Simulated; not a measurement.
Results at the PBE0-D4/def2-TZVP geometry: HOMO–LUMO gap (PBE0/def2-TZVPP) 7.46 eV; LUMO energy (PBE/def2-TZVPP) -1.56 eV; HOMO energy (PBE/def2-TZVPP) -6.43 eV.

Each molecule was computed in one conformer, which needn't be the lowest.

(1) Which molecule gave them?
A. `BCC(N)(F)F`
B. `CB(F)C(N)F`
C. `C=CB(Cl)CO`
D. `B1OC[Te]1`

## Answers

(1) B. The others give `C=CB(Cl)CO`: 5.62, -2.97, -6.07; `B1OC[Te]1`: 5.23, -2.17, -5.57; `BCC(N)(F)F`: 6.32, -2.60, -6.35.

Wall time of a run on species here: PBE0-D4/def2-TZVP vibrational analysis, 89 s. It ran on 2 threads of Arm Neoverse V2. Shared host; development build.
